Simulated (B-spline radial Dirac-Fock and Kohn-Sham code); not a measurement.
Compton profile of Bk³⁺

System: berkelium as Bk³⁺, configuration [Rn] 5f7 7p1 (not the ground configuration).

Input of the calculation (task.json; shells as n, l, electrons):

```json
{"items": [{
  "Z": 97,
  "q": 3,
  "cfg": [[1, 0, 2], [2, 0, 2], [2, 1, 6], [3, 0, 2], [3, 1, 6], [3, 2, 10], [4, 0, 2], [4, 1, 6], [4, 2, 10], [4, 3, 14], [5, 0, 2], [5, 1, 6], [5, 2, 10], [5, 3, 7], [6, 0, 2], [6, 1, 6], [7, 1, 1]],
  "A": 247,
  "rrms": 5.8153,
  "do": ["scatter"],
  "s": [0.0, 0.05, 0.1, 0.15, 0.2, 0.25, 0.3, 0.35, 0.4, 0.45, 0.5, 0.6, 0.7, 0.8, 0.9, 1.0, 1.1, 1.2, 1.4, 1.6, 1.8, 2.0, 2.5, 3.0, 3.5, 4.0, 5.0, 6.0],
  "pz": [0, 0.1, 0.2, 0.3, 0.4, 0.5, 0.6, 0.8, 1.0, 1.2, 1.4, 1.6, 1.8, 2.0, 2.5, 3.0, 4.0, 5.0, 7.0, 10.0, 15.0, 20.0, 30.0, 40.0, 60.0, 100.0],
  "hv_scatter": [2000, 8047.8, 17479.3, 20000, 30000, 100000, 200000, 1000000]
}]}
```

Run with: `python xray_run.py task.json out`

The computed values come from a B-spline atomic structure program: the impulse approximation on Dirac-Fock densities. pz is in atomic units of momentum; subshell profiles are per electron, for a selection of subshells; open shells are spread over both j values by their weights.

| pz | J total | J 5p1/2 | J 5p3/2 | J 6p3/2 | J 7p3/2 |
| --- | --- | --- | --- | --- | --- |
| 0.5 | 9.344 | 0.138 | 0.155 | 0.360 | 0.434 |
| 0.6 | 9.002 | 0.138 | 0.155 | 0.344 | 0.270 |
| 0.8 | 8.348 | 0.137 | 0.153 | 0.297 | 0.0867 |
| 1 | 7.760 | 0.136 | 0.151 | 0.234 | 0.0501 |
| 1.2 | 7.210 | 0.134 | 0.147 | 0.168 | 0.0486 |
| 1.4 | 6.711 | 0.131 | 0.142 | 0.112 | 0.0403 |
| 1.6 | 6.283 | 0.126 | 0.135 | 0.0701 | 0.0270 |
| 1.8 | 5.926 | 0.120 | 0.126 | 0.0435 | 0.0156 |
| 2 | 5.622 | 0.113 | 0.116 | 0.0291 | 0.00854 |
| 2.5 | 4.960 | 0.0924 | 0.0877 | 0.0203 | 0.00320 |
| 3 | 4.317 | 0.0693 | 0.0600 | 0.0197 | 0.00299 |
| 4 | 3.189 | 0.0319 | 0.0238 | 0.0104 | 0.00173 |
| 5 | 2.494 | 0.0147 | 0.0129 | 0.00356 | 0.000574 |
| 7 | 1.829 | 0.0107 | 0.0112 | 0.00203 | 0.000291 |
| 10 | 1.170 | 0.00522 | 0.00340 | 0.000735 | 0.000108 |
| 15 | 0.5852 | 0.00111 | 0.00129 | 0.000218 | 3.10e-05 |
| 20 | 0.3371 | 0.000904 | 0.000709 | 0.000126 | 1.81e-05 |
| 30 | 0.1376 | 0.000135 | 9.80e-05 | 1.68e-05 | 2.39e-06 |
| 40 | 0.06701 | 6.39e-05 | 8.55e-05 | 1.45e-05 | 2.06e-06 |
| 60 | 0.02228 | 4.17e-05 | 3.16e-05 | 5.40e-06 | < 1e-6 |
| 100 | 0.005451 | 6.95e-06 | 2.60e-06 | < 1e-6 | < 1e-6 |

Question: What is the peak value J(0), and which subshell contributes most to it?

Answer: J(0) = 10.13. The 6p3/2 subshell gives the largest part, 15 %.

Mean momentum ⟨p⟩ by subshell (a.u.): 1s1/2 124, 2s1/2 43.9, 2p1/2 56.7, 2p3/2 44.0, 3s1/2 21.5, 3p1/2 25.6, 3p3/2 21.8, 3d3/2 26.2, 3d5/2 25.1, 4s1/2 11.6, 4p1/2 13.0, 4p3/2 11.5, 4d3/2 13.0, 4d5/2 12.5, 4f5/2 13.8, 4f7/2 13.6, 5s1/2 5.91, 5p1/2 6.37, 5p3/2 5.64, 5d3/2 5.78, 5d5/2 5.56, 5f5/2 4.65, 5f7/2 4.54, 6s1/2 2.57, 6p1/2 2.65, 6p3/2 2.26, 7p1/2 0.969, 7p3/2 0.894.
